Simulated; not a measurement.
Species: the actinium ion Ac2+. Configuration: [Rn] 7s1 (the NIST ground configuration). Method: Dirac Kohn-Sham, exchange-only PBE, spin-unpolarised, spherical densities, finite nucleus; Fermi nuclear charge, rms radius 5.6697 fm; computed with a radial shooting solver on a logarithmic mesh with Libxc functionals.

Spin-orbit splittings of the eigenvalues, e(l+1/2) - e(l-1/2), with zeta = 2 splitting/(2l+1) and mean radii in bohr:

2p: occ. 6; splitting (eV) 3250; zeta (eV) 2166; <r> j=l-1/2 0.04833; <r> j=l+1/2 0.05815
3p: occ. 6; splitting (eV) 742.0; zeta (eV) 494.6; <r> j=l-1/2 0.1455; <r> j=l+1/2 0.1632
3d: occ. 10; splitting (eV) 153.1; zeta (eV) 61.25; <r> j=l-1/2 0.1410; <r> j=l+1/2 0.1463
4p: occ. 6; splitting (eV) 190.1; zeta (eV) 126.7; <r> j=l-1/2 0.3366; <r> j=l+1/2 0.3724
4d: occ. 10; splitting (eV) 35.24; zeta (eV) 14.10; <r> j=l-1/2 0.3710; <r> j=l+1/2 0.3820
4f: occ. 14; splitting (eV) 8.876; zeta (eV) 2.536; <r> j=l-1/2 0.3761; <r> j=l+1/2 0.3817
5p: occ. 6; splitting (eV) 42.65; zeta (eV) 28.44; <r> j=l-1/2 0.7480; <r> j=l+1/2 0.8281
5d: occ. 10; splitting (eV) 6.172; zeta (eV) 2.469; <r> j=l-1/2 0.9451; <r> j=l+1/2 0.9747
6p: occ. 6; splitting (eV) 6.865; zeta (eV) 4.577; <r> j=l-1/2 1.795; <r> j=l+1/2 2.018

Timing: the run behind this took 0.16 s of wall time on one thread (processor not recorded).
